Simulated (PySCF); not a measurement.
Method used: PySCF 2.14.0, delta-SCF UKS SCAN, pcX-2 on the ionised atom, pcseg-1 elsewhere, spin-free X2C. Geometries: PBE0-D3(BJ)/def2-SVP; isolated species, one conformer each. Kα1 is taken as the energy difference of the 1s-hole and 2p3/2-hole states at the ground state's geometry. For 2p shells one spin-free hole was relaxed; a mean-field spin–orbit operator and the ground-state splitting of the three 2p orbitals were then diagonalised within the shell. The shell's mean is (2 × 2p3/2 + 2p1/2)/3, and the degeneracies 2j + 1 give areas of 2:1.

| site | Si 2p3/2 (eV) |
| --- | --- |
| silicon in `F[C@@H]([SiH3])[GeH3]` | 106.93 |
| Si7 in `[CH3:1][CH2:2][C@H:3]([SiH3:4])[SiH2:5][O:6][SiH3:7]` | 107.50 |
| Si7 in `[CH3:1][CH2:2][CH2:3][SiH2:4][O:5][SiH2:6][SiH3:7]` | 106.46 |
| silicon in `F[Si@H](P)Br` | 108.74 |

What are the Si 1s binding energies, and the Kα1 emission energies that follow?

```csv
site,bonded to,1s (eV),2p3/2 (eV),Kα1 = 1s − 2p3/2 (eV)
Si7 in `[CH3:1][CH2:2][CH2:3][SiH2:4][O:5][SiH2:6][SiH3:7]`,3 H and Si,1846.15,106.46,1739.69
silicon in `F[C@@H]([SiH3])[GeH3]`,C and 3 H,1846.65,106.93,1739.72
Si7 in `[CH3:1][CH2:2][C@H:3]([SiH3:4])[SiH2:5][O:6][SiH3:7]`,O and 3 H,1847.44,107.50,1739.94
silicon in `F[Si@H](P)Br`,"F, Br, H and P",1848.80,108.74,1740.06
```

Ranges: 1s 2.65 eV, 2p3/2 2.28 eV, Kα1 0.37 eV. A straight-line fit of 1s on 2p3/2 has slope 1.17.

| site | Cl 2p3/2 (eV) |
| --- | --- |
| chlorine in `CC/C=C\Cl` | 206.17 |
| chlorine in `C(/Cl)(=C\C)C` | 205.86 |
| chlorine in `ClC[C@H]1BCCCC1` | 205.46 |

What are the Cl 1s binding energies, and the Kα1 emission energies that follow?

```csv
site,bonded to,1s (eV),2p3/2 (eV),Kα1 = 1s − 2p3/2 (eV)
chlorine in `ClC[C@H]1BCCCC1`,C,2828.04,205.46,2622.58
chlorine in `C(/Cl)(=C\C)C`,C,2828.46,205.86,2622.60
chlorine in `CC/C=C\Cl`,C,2828.78,206.17,2622.61
```

Ranges: 1s 0.74 eV, 2p3/2 0.71 eV, Kα1 0.03 eV.

Time and hardware: 7 timed runs behind this (inputs of 7 to 21 atoms) took 20 s to 5.2 min of wall time each (median 46 s), on one thread of Arm Neoverse N1 or Arm Neoverse V1 (where recorded). Some hosts were shared with other jobs, which can slow a run.
